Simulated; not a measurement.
Ar IV, 15 electrons, occupied as [Ne] 3s2 3p(up 1.875, down 1.125) (fractional occupations, a model configuration).

Method: scalar-relativistic Kohn-Sham, PBEsol, spin-polarised, spherical densities, finite nucleus; Fermi nuclear charge, rms radius 3.4274 fm; computed with a radial shooting solver on a logarithmic mesh with Libxc functionals.

Energy parts (Ry):
| part | energy |
|---|---|
| total | -1050.57662 |
| kinetic | 1056.09886 |
| electron-nucleus | -2458.34086 |
| Hartree | 408.98941 |
| exchange-correlation | -57.32403 |

Orbitals (lengths in bohr, moments of r in powers of bohr; r(max) is where P^2 peaks):
\begin{tabular}{lrrrr}
orbital & occ. & eigenvalue (Ry) & r(max) & <r^2> \\ \hline
1s up & 1 & -232.6548 & 0.05612 & 0.009907 \\
1s down & 1 & -232.6404 & 0.05612 & 0.009906 \\
2s up & 1 & -25.32609 & 0.3387 & 0.2032 \\
2s down & 1 & -25.31248 & 0.3387 & 0.2031 \\
2p up & 3 & -20.43434 & 0.2804 & 0.1755 \\
2p down & 3 & -20.41555 & 0.2805 & 0.1754 \\
3s up & 1 & -4.85029 & 1.132 & 1.905 \\
3s down & 1 & -4.76870 & 1.133 & 1.915 \\
3p up & 1.875 & -3.70234 & 1.198 & 2.252 \\
3p down & 1.125 & -3.62421 & 1.199 & 2.274 \\
\end{tabular}

The highest occupied level is 3p down at -49.310 eV. Spin moment in Bohr magnetons: 0.75. The density falls to 0.001 e/bohr^3 at r = 2.97 bohr. The spin density at the nucleus is -0.0717 e/bohr^3 (1s -0.1533, 2s 0.0310, 3s 0.0505).

The run behind this took 0.08 s of wall time on one thread (processor not recorded).
